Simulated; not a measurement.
`B[SiH2][SiH](C)F` + H₂O → `C[SiH](F)[SiH2]O` + BH₃ at 600 K and 1 bar (formal hydrolysis of the Si–B bond).

Program: an electronic-structure code. Geometries: PBE0-D4/def2-TZVP. ΔE: electronic, gas phase. CCSD(T)/CBS is the MP2 limit (def2-TZVPP, def2-QZVPP) plus CCSD(T) − MP2 in def2-TZVPP, frozen cores. This one scheme is used for every species. Each species was taken in one conformer, which may not be the lowest.

```csv
species,CCSD(T)/CBS energy (Eh),H − E (kJ/mol),S (J/(mol·K))
`B[SiH2][SiH](C)F`,-745.64707,304.0,512.8
H₂O,-76.37941,76.8,212.8
`C[SiH](F)[SiH2]O`,-795.50494,283.8,494.1
BH₃,-26.55200,91.4,217.3
```

H − E and S are ideal-gas, rigid-rotor, harmonic terms from PBE0-D4/def2-TZVP, for one conformer and one mirror image of each species. 1 Eh = 2625.50 kJ/mol, R = 8.31446 J/(mol·K).

By hand: ΔE, ΔH, ΔS and ΔG.

ΔE = (-795.50494) + (-26.55200) − (-745.64707) − (-76.37941) = -0.03046 Eh = -80.0 kJ/mol. Δ(H − E) = 283.8 + 91.4 − 304.0 − 76.8 = -5.6, so ΔH = -85.6 kJ/mol. ΔS = 494.1 + 217.3 − 512.8 − 212.8 = -14.2 J/(mol·K). ΔG = -85.6 − 600 × (-14.2)/1000 = -77.1 kJ/mol.

By hand: the equilibrium constant, and the temperature at which ΔG would vanish if ΔH and ΔS stayed fixed.

log₁₀ K = −ΔG/(RT ln 10) = 6.7. ΔG = 0 at ΔH/ΔS = 6028 K, far beyond where these terms or the molecules hold.

The number of gas molecules stays the same, so ΔS is small and ΔH decides. A doubt of 5 kJ/mol in ΔE shifts log₁₀ K by 0.4 here. Other conformers and mirror images would add mixing entropy, several J/(mol·K) or more a flexible species. Modes under 60 cm⁻¹, often nearly free rotors, make the harmonic entropy too high. These are equilibria of isolated gas molecules and say nothing of rates. Largest T1 diagnostic: 0.013 (customary marks: 0.02 for closed shells, 0.045 for open ones).

Wall times of runs on species here (3 to 13 atoms): PBE0-D4/def2-TZVPP single point (4 runs), 0.2 to 9.1 s each on 2 to 4 threads; PBE0-D4/def2-TZVP relaxation (4 runs), 0.8 s to 1.9 min each on 2 to 4 threads; MP2/def2-QZVPP single point (2 runs), 23 to 74 s each on 4 threads; CCSD(T)/def2-TZVPP single point (4 runs), 0.3 s to 7.3 min each on 2 to 4 threads. The processor was AMD EPYC 7B13 (where recorded). Some hosts were shared, so the times are rough. The program was a development build.
